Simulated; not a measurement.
**Reading a saddle point**

A first-order saddle point of C2H7AlBrF, closed shell, PBE0-D4/def2-TZVP, with one imaginary mode of 415i cm⁻¹:

Al1  (-0.397, 0.505, 0.221)
C2  (1.458, -0.104, 0.713)
C3  (-1.062, 0.209, -1.573)
F4  (-0.884, 1.815, 1.110)
H5  (0.140, -1.006, 1.422)
Br6  (-1.274, -1.546, 1.703)
H7  (1.854, -0.872, 0.045)
H8  (1.804, -0.310, 1.730)
H9  (1.957, 0.844, 0.454)
H10  (-2.144, 0.362, -1.620)
H11  (-0.604, 0.907, -2.282)
H12  (-0.849, -0.804, -1.922)
(Å)

Computed with an electronic-structure code (basis: def2-TZVPP and def2-QZVPP); correlated methods freeze the cores. Filled d shells of the heavier atoms are correlated. The def2 sets are not built for correlating such inner shells, so the correlated values are less sure here. Extrapolation: Hartree–Fock as exp(−7.88 √X), correlation as X^−2.97.

(1) Which contacts change along the imaginary mode, and what lies on either side? (A judgement: the text doesn't fix the answer.)

(2) Which side is lower, and how far does the saddle lie above each? (To be estimated.)

No T1 diagnostic of these runs exceeds 0.010.

Results:

(1) Computed: The step is C₂H₆AlF ([CH3][Al]([CH3])[F]) + HBr → CH₃AlBrF ([CH3][Al]([F])[Br]) + CH₄, with the molecules in contact on both sides. Shortening one way: Al1–Br6, C2–H5; lengthening the same way: Al1–C2, H5–Br6.
| pair | one side (Å) | saddle (Å) | other side (Å) |
| --- | --- | --- | --- |
| Al1–Br6 | 2.88 | 2.68 | 2.26 |
| C2–H5 | 4.00 | 1.75 | 1.10 |
| Al1–C2 | 1.95 | 2.01 | 2.88 |
| H5–Br6 | 1.43 | 1.54 | 3.07 |

(2) By the calculation: The side with Al1–Br6, C2–H5 short is lower by 154.4 kJ/mol; the saddle lies 194.4 kJ/mol above it and 40.0 kJ/mol above the other (CCSD(T) at an estimated basis limit (MP2 extrapolated from triple and quadruple zeta, plus CCSD(T) − MP2 in triple zeta); electronic energies).

Labels in which every atom is bracketed show which atoms are joined, not bond orders.

For scale, one of the runs: CCSD(T)/def2-TZVPP, 281 basis functions, launched by `dft run in.yaml --threads 8 --pin off --events-out ev --progress --plain --max-ram 19148MiB`. Time: 4.2 min of wall clock on 8 CPU threads of an Arm Neoverse V1; the host was shared. Peak host memory: 8.3 GiB.
